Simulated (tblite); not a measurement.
C₅H₁₂O₂Si.
SMILES with atom numbers: `[CH3:1][CH2:2][SiH:3]1[O:4][CH2:5][CH2:6][CH2:7][O:8]1` (hydrogens: H9, H10, H11 on C1; H12, H13 on C2; H14 on Si3; H15, H16 on C5; H17, H18 on C6; H19, H20 on C7)

Computed with GFN2-xTB (tblite), gas phase: L-BFGS steps from a force-field or distance-geometry start until the largest atomic force falls under 0.01 eV/Å.

The end geometry, which sets the zero of energy:
```
atom  x, y, z in Å
C1     -2.4637   -0.1400    0.8850
C2     -2.2469   -0.0160   -0.6197
Si3    -0.4348    0.0701   -1.1393
O4      0.3403   -1.2751   -0.6255
C5      1.6840   -1.1975   -0.2319
C6      1.9408   -0.0019    0.6790
C7      1.6132    1.3020   -0.0405
O8      0.2659    1.3627   -0.4238
H9     -2.0379    0.7183    1.3998
H10    -1.9866   -1.0415    1.2626
H11    -3.5263   -0.1895    1.1188
H12    -2.7090   -0.8619   -1.1250
H13    -2.7511    0.8755   -0.9879
H14    -0.2500    0.1857   -2.5923
H15     1.9182   -2.1325    0.2876
H16     2.3186   -1.1246   -1.1246
H17     1.2944   -0.0872    1.5542
H18     2.9827    0.0035    0.9982
H19     2.2469    1.4015   -0.9313
H20     1.7964    2.1590    0.6158
```

Problem. These geometries come from the run, each turned onto the end geometry. Order them by energy, lowest first.
A.
```
atom  x, y, z in Å
C1     -2.5136   -0.1414    0.8834
C2     -2.2543   -0.0163   -0.6157
Si3    -0.4310    0.0667   -1.1050
O4      0.3416   -1.2816   -0.5952
C5      1.6950   -1.2019   -0.2346
C6      1.9765    0.0020    0.6606
C7      1.6221    1.3089   -0.0443
O8      0.2639    1.3633   -0.3905
H9     -2.1020    0.7159    1.4102
H10    -2.0506   -1.0439    1.2749
H11    -3.5812   -0.1896    1.0950
H12    -2.7055   -0.8589   -1.1365
H13    -2.7474    0.8760   -0.9978
H14    -0.2007    0.1839   -2.5511
H15     1.9418   -2.1352    0.2836
H16     2.3061   -1.1419   -1.1442
H17     1.3531   -0.0851    1.5523
H18     3.0282    0.0076    0.9510
H19     2.2324    1.4204   -0.9501
H20     1.8208    2.1619    0.6133
```
B.
```
atom  x, y, z in Å
C1     -2.5435   -0.1426    0.8829
C2     -2.2542   -0.0172   -0.6108
Si3    -0.4289    0.0677   -1.0923
O4      0.3381   -1.2776   -0.5668
C5      1.6999   -1.2010   -0.2415
C6      1.9980    0.0003    0.6483
C7      1.6303    1.3054   -0.0477
O8      0.2644    1.3552   -0.3612
H9     -2.1381    0.7120    1.4199
H10    -2.0877   -1.0439    1.2867
H11    -3.6198   -0.1877    1.0583
H12    -2.7025   -0.8597   -1.1331
H13    -2.7445    0.8757   -0.9930
H14    -0.1679    0.1827   -2.5380
H15     1.9482   -2.1268    0.2851
H16     2.3024   -1.1448   -1.1596
H17     1.3977   -0.0819    1.5558
H18     3.0515    0.0104    0.9200
H19     2.2243    1.4282   -0.9641
H20     1.8274    2.1564    0.6106
```
C.
```
atom  x, y, z in Å
C1     -2.7145   -0.1445    0.8430
C2     -2.2763   -0.0191   -0.6099
Si3    -0.4254    0.0591   -0.9456
O4      0.3461   -1.2789   -0.4114
C5      1.7354   -1.2005   -0.2265
C6      2.1431    0.0101    0.6076
C7      1.6677    1.3084   -0.0364
O8      0.2758    1.3395   -0.2119
H9     -2.3650    0.7045    1.4238
H10    -2.3186   -1.0547    1.2844
H11    -3.8007   -0.1789    0.9127
H12    -2.6637   -0.8627   -1.1794
H13    -2.7133    0.8786   -1.0447
H14    -0.1800    0.1772   -2.3919
H15     2.0452   -2.1272    0.2662
H16     2.2267   -1.1473   -1.2062
H17     1.6971   -0.0784    1.5985
H18     3.2288    0.0323    0.7047
H19     2.1577    1.4290   -1.0106
H20     1.9291    2.1640    0.5927
```
D.
```
atom  x, y, z in Å
C1     -2.5920   -0.1431    0.8701
C2     -2.2537   -0.0182   -0.6114
Si3    -0.4267    0.0644   -1.0560
O4      0.3392   -1.2742   -0.5171
C5      1.7113   -1.1993   -0.2352
C6      2.0501    0.0034    0.6336
C7      1.6422    1.3059   -0.0431
O8      0.2649    1.3466   -0.3127
H9     -2.2226    0.7118    1.4339
H10    -2.1716   -1.0516    1.2973
H11    -3.6754   -0.1820    0.9888
H12    -2.6914   -0.8623   -1.1380
H13    -2.7350    0.8759   -0.9975
H14    -0.1534    0.1812   -2.4982
H15     1.9770   -2.1237    0.2844
H16     2.2681   -1.1434   -1.1777
H17     1.4930   -0.0808    1.5658
H18     3.1184    0.0166    0.8449
H19     2.1934    1.4260   -0.9839
H20     1.8595    2.1574    0.6113
```
E.
```
atom  x, y, z in Å
C1     -2.7289   -0.1448    0.8312
C2     -2.3074   -0.0205   -0.6283
Si3    -0.4334    0.0601   -0.9320
O4      0.3515   -1.2783   -0.3923
C5      1.7455   -1.1992   -0.2249
C6      2.1670    0.0113    0.6072
C7      1.6817    1.3106   -0.0334
O8      0.2804    1.3341   -0.1873
H9     -2.3724    0.7034    1.4102
H10    -2.3311   -1.0525    1.2786
H11    -3.8118   -0.1792    0.8992
H12    -2.7148   -0.8651   -1.1880
H13    -2.7653    0.8794   -1.0488
H14    -0.1904    0.1723   -2.3858
H15     2.0871   -2.1156    0.2684
H16     2.2270   -1.1661   -1.2121
H17     1.7241   -0.0753    1.6011
H18     3.2540    0.0256    0.7199
H19     2.1561    1.4541   -1.0173
H20     1.9761    2.1562    0.5937
```

Solution. A (0.004 eV), B (0.010 eV), D (0.019 eV), C (0.039 eV), E (0.067 eV).

In the order of the answer:

```tsv
step	E above end (eV)	largest force (eV/Å)	rms force component (eV/Å)	rms distance from end (Å)	rms bond change (Å)	bond most changed (Å)
31	0.004	0.08	0.022	0.042	0.001	C2–Si3 +0.002
27	0.010	0.12	0.035	0.068	0.001	Si3–H14 +0.004
24	0.019	0.14	0.047	0.121	0.002	C2–Si3 -0.005
12	0.039	0.06	0.021	0.225	0.002	C2–Si3 -0.004
2	0.067	0.23	0.081	0.240	0.005	C2–Si3 +0.013
```

The cost below is that of the whole relaxation. On an Arm Neoverse N1 with one thread (shared host), this took 0.56 s of wall time.
